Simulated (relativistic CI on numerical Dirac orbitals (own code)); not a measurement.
## Radial parameters of Bh³⁵⁺

Method of calculation: Dirac-Coulomb-Breit CI, orbitals from a KLI potential per configuration, a model potential for QED, unscaled Slater integrals (own radial code, finite nucleus).

Slater integrals F^k, G^k are unscaled and averaged over j, outside the closed core [Kr] 4d10 4f14; ζ comes from projecting the Hamiltonian with its Breit term on Σ l·s of the shell.

- 5s2.5p6.5d4: F^2(5d,5d) = 182340, F^4(5d,5d) = 126440, ζ(5d) = 96406 cm⁻¹; <r>(5d) = 0.568, <r^2>(5d) = 0.3629 (bohr units).
- 5s2.5p6.5d3.5f: F^2(5d,5d) = 182340, F^4(5d,5d) = 126430, ζ(5d) = 96605, F^2(5d,5f) = 174560, F^4(5d,5f) = 119790, G^1(5d,5f) = 215080, G^3(5d,5f) = 139120, G^5(5d,5f) = 102220, ζ(5f) = 17364 cm⁻¹; <r>(5d) = 0.5679, <r^2>(5d) = 0.3629, <r>(5f) = 0.5994, <r^2>(5f) = 0.4074 (bohr units).
- 5s2.5p5.5d5: ζ(5p) = 971590, F^2(5d,5d) = 182420, F^4(5d,5d) = 126490, F^2(5p,5d) = 187740, G^1(5p,5d) = 230700, G^3(5p,5d) = 147810, ζ(5d) = 96745 cm⁻¹; <r>(5p) = 0.5223, <r^2>(5p) = 0.3062, <r>(5d) = 0.5677, <r^2>(5d) = 0.3626 (bohr units).

(1) Give the Racah parameters of the d shell in 5s2.5p6.5d4.

Averages of the first 10 configurations, taken without configuration mixing, which lowers the lowest level and can move excited configurations by several eV; other configurations of the list can lie among them:

```
    Configuration  Parity  States  Average energy above the lowest level (eV)
      5s2.5p6.5d4    even     210                                        74.2
   5s2.5p6.5d3.5f     odd    1680                                       280.8
      5s2.5p5.5d5     odd    1512                                       308.7
   5s2.5p6.5d3.5g    even    2160                                       470.5
   5s2.5p6.5d3.6s    even     240                                       323.4
       5s.5p6.5d5    even     504                                       536.9
5s2.5p6.5d2.5f.6s     odd    1260                                       531.3
   5s2.5p6.5d3.6p     odd     720                                       423.1
    5s.5p6.5d4.5f     odd    5880                                       742.3
5s2.5p6.5d2.6s.6p     odd     540                                       673.9
```

Results:

(1) B = F²/49 − 5F⁴/441 = 2288 cm⁻¹ and C = 35F⁴/441 = 10035 cm⁻¹.

The run behind this took 1.8 s (wall time) on one thread of Intel Xeon 6975P-C (Granite Rapids). The host was shared with other jobs, which can slow a run.
